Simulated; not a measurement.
All-electron atom: U LI in [Kr] 4d6. Method: non-relativistic Kohn-Sham, TPSS, spin-polarised, spherical densities, point nucleus; open shells are filled with parallel spins first (spin-orbit coupling, left out, can overturn this in heavy ions); meta-GGA in the generalised Kohn-Sham scheme; relativity is left out, which matters for an element this heavy; computed with a radial shooting solver on a logarithmic mesh with Libxc functionals.

Radial electron density D(r) = 4 pi r^2 rho(r):

| r (bohr) | D(r) (e/bohr) | spin D(r) |
|---|---|---|
| 0.002048 | 20.34 | -0.000239 |
| 0.002309 | 24.64 | -0.000289 |
| 0.002603 | 29.68 | -0.000347 |
| 0.002935 | 35.50 | -0.000413 |
| 0.003309 | 42.14 | -0.000487 |
| 0.003701 | 49.06 | -0.000563 |
| 0.004173 | 57.22 | -0.000647 |
| 0.004705 | 66.01 | -0.000730 |
| 0.005305 | 75.24 | -0.000802 |
| 0.005981 | 84.62 | -0.000846 |
| 0.006744 | 93.76 | -0.000833 |
| 0.007604 | 102.2 | -0.000712 |
| 0.008573 | 109.4 | -0.000389 |
| 0.009666 | 115.0 | 0.000302 |
| 0.0109 | 118.4 | 0.00166 |
| 0.01229 | 119.6 | 0.00424 |
| 0.01385 | 118.7 | 0.00900 |
| 0.01562 | 116.3 | 0.0177 |
| 0.01761 | 113.4 | 0.0332 |
| 0.01986 | 111.3 | 0.0605 |
| 0.02239 | 111.6 | 0.108 |
| 0.02525 | 115.4 | 0.188 |
| 0.02846 | 123.4 | 0.319 |
| 0.03209 | 135.0 | 0.528 |
| 0.03618 | 148.4 | 0.851 |
| 0.0408 | 160.6 | 1.33 |
| 0.046 | 168.7 | 1.99 |
| 0.05186 | 170.1 | 2.87 |
| 0.05848 | 164.9 | 3.93 |
| 0.06593 | 155.3 | 5.09 |
| 0.07434 | 145.9 | 6.15 |
| 0.08382 | 141.5 | 6.82 |
| 0.0945 | 144.1 | 6.80 |
| 0.1066 | 151.3 | 5.86 |
| 0.1201 | 156.6 | 4.05 |
| 0.1355 | 152.3 | 1.86 |
| 0.1527 | 135.1 | 0.219 |
| 0.1708 | 110.5 | 0.139 |
| 0.1926 | 83.97 | 2.30 |
| 0.2172 | 66.76 | 6.62 |
| 0.2448 | 62.21 | 11.8 |
| 0.2761 | 65.02 | 15.8 |
| 0.3113 | 65.65 | 17.0 |
| 0.3509 | 57.72 | 14.9 |
| 0.3957 | 42.29 | 10.8 |
| 0.4461 | 25.25 | 6.43 |
| 0.503 | 12.06 | 3.09 |
| 0.5672 | 4.533 | 1.18 |
| 0.6395 | 1.315 | 0.351 |
| 0.721 | 0.2860 | 0.0793 |
| 0.8129 | 0.04520 | 0.0131 |
| 0.9166 | 0.005011 | 0.00154 |
| 1.033 | 0.0003746 | 0.000123 |

D(r) has 4 maxima, at r = 0.0124, 0.0502, 0.122, 0.297 bohr, and minima at 0.0208, 0.0852, 0.243 bohr, inside which lie 1.90, 11.51, 29.38 electrons.

Timing: the calculation behind this took 0.13 s (wall time) on one thread (processor not recorded).
